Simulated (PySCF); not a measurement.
Compound: C4H7F3Se.
SMILES: `C[Se][C@H](C)C(F)(F)F`

A PySCF run (density fitting, gas phase, GFN2-xTB geometry) gave HOMO -7.52 eV, LUMO -2.10 eV, dipole 3.46 D.

Task: Which of these levels was it?
A. PBE0/pcSseg-1
B. OPBE/ANO-RCC-VDZP
C. PBE0/def2-SVPD
D. WP04/def2-SVPD
E. PBE0/aug-cc-pVDZ

Result: D. It is WP04/def2-SVPD. All candidates on this geometry:

```csv
level and settings,kind,basis functions,SCF cycles,E (Eh),HOMO (eV),LUMO (eV),dipole (D)
"OPBE/ANO-RCC-VDZP, fitting basis def2-universal-jkfit, energy threshold 1e-07 Eh",GGA,160,9,-2839.7700,-5.36,-0.97,3.48
"WP04/def2-SVPD, fitting basis def2-qzvpp-jkfit",global hybrid fitted to proton shifts,246,11,-2878.3274,-7.52,-2.10,3.46
PBE0/aug-cc-pVDZ,global hybrid,260,12,-2857.0107,-6.44,-0.36,3.40
PBE0/def2-SVPD,global hybrid,246,11,-2856.3755,-6.46,-0.21,3.45
PBE0/pcSseg-1,global hybrid,195,12,-2856.6843,-6.45,0.05,3.38
```

The nearest other candidate, by the summed differences of HOMO and LUMO, is PBE0/aug-cc-pVDZ: its HOMO differs by +1.08 eV and its LUMO by +1.74 eV. Cycle counts include a coarse-grid stage where the run had one. WP04 was designed for NMR shieldings or shifts; total energies of different functionals aren't comparable. ANO-RCC sets were contracted for a scalar-relativistic Hamiltonian, but ran non-relativistically here.

Shape of the structure used: `[CH3:1][Se:2][C@H:3]([CH3:4])[C:5]([F:6])([F:7])[F:8]`: C1–Se2–C3–C4 -78°, Se2–C3–C5–F6 58°.

Run times: 5 timed runs behind this (inputs of 15 atoms) took 42 to 77 s of wall time each (median 54 s), on one thread of Intel Xeon Platinum 8488C. Among them: PBE0/pcSseg-1 NMR shielding, 42 s; PBE0/aug-cc-pVDZ NMR shielding, 54 s; TDDFT PBE0/def2-SVPD, 56 s; OPBE/ANO-RCC-VDZP NMR shielding, 77 s. The times give a sense of scale, and aren't a controlled comparison. The hosts were shared, so the times are rough.
